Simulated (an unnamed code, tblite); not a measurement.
Removing an electron: Al(CN)3 (AlC₃N₃). Charge 0, multiplicity 1. Geometry: PBE-D4/def2-SVP. The unnamed code, gas phase; energy differences of separate SCF runs; the oxidised species was run as a doublet alone.

```
atom    x (Å)    y (Å)    z (Å)
 Al1   0.0012   0.0005   0.0005
  C2  -1.4810   0.0294   1.2177
  N3  -2.3933   0.0486   1.9583
  C4   1.7861   0.2532   0.6558
  N5   2.8793   0.4063   1.0592
  C6  -0.3029  -0.2816  -1.8722
  N7  -0.4894  -0.4564  -3.0193
```

The xTB rows come from tblite. HOMO above LUMO, or a gap near zero within one spin, warns that the state may not be the lowest or that an electron is smeared out.

| level | −HOMO (eV) | vertical IE (eV) | −LUMO (eV) | HOMO–LUMO gap (eV) | remarks |
| --- | --- | --- | --- | --- | --- |
| GFN1-xTB | 13.16 | 15.89 | 8.46 | 4.70 | – |
| GFN2-xTB | 11.98 | 14.86 | 8.55 | 3.43 | – |
| PBE-D4/def2-TZVP | 9.22 | 11.88 | 4.74 | 4.48 | gap within one spin near zero (+1 doublet) |
| revPBE-D4/def2-TZVP | 9.15 | 11.83 | 4.60 | 4.55 | gap within one spin near zero (+1 doublet) |
| PBE0-D4/def2-TZVP | 10.65 | 12.52 | 3.99 | 6.66 | – |

  Raw xTB energy differences between charge states are shifted by several eV; the methods need an empirical correction for them.
